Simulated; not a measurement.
Reaction (cleavage of the B–Ge bond): `[SiH3][GeH2][B](Cl)Cl` + `CCO` → `CCOB(Cl)Cl` + `[SiH3][GeH3]`

Calculated with an electronic-structure code (gas phase, PBE0-D4/def2-TZVP geometries, no zero-point term in ΔE). CCSD(T)/CBS adds triple-zeta CCSD(T) − MP2 to the extrapolated MP2 energy (def2 sets, frozen cores). DFT in def2-TZVPP. B3LYP here is the variant with VWN-RPA as its local correlation; programs differ in this. For Ge outer-core shells are correlated without core-valence functions, which leaves a few kJ/mol of doubt a bond. Scalar relativity is left out up to krypton. One conformer a species, not always the lowest.

Task: Is it downhill or uphill in electronic energy at CCSD(T)/CBS, and by how much? (Estimate.)

Result: the program gave: Downhill: ΔE = -135.9 kJ/mol.

Task: What do these levels give: ωB97X-V, PBE0, B3LYP, HF/def2-TZVPP, SCS-MP2/def2-TZVPP, SCS-MP2/def2-QZVPP? (Estimate.)

Result: Computed: ωB97X-V -144.0, PBE0 -135.3, B3LYP -144.4, HF/def2-TZVPP -159.5, SCS-MP2/def2-TZVPP -143.2, SCS-MP2/def2-QZVPP -141.9 kJ/mol.

Largest T1 diagnostic among the species: 0.013.

From PBE to PBE0 (25 % exact exchange), in def2-TZVPP and without D4, ΔE moves by −5.1 kJ/mol. In def2-TZVPP, CCSD(T) changes the Hartree–Fock value by +19.5 kJ/mol (the triples alone add +2.2 kJ/mol) and MP2 changes it by +19.1 kJ/mol.

Wall times of runs on species here (8 to 11 atoms): PBE0-D4/def2-TZVPP single point (4 runs), 0.8 to 39 s each on 2 threads, plus one NVIDIA H100 GPU for one of the runs; PBE0-D4/def2-TZVP vibrational analysis (2 runs), 26 to 63 s each on 2 threads. The processor was AMD EPYC 7R13 (where recorded). Some hosts and some GPUs were shared, and the program was a development build.
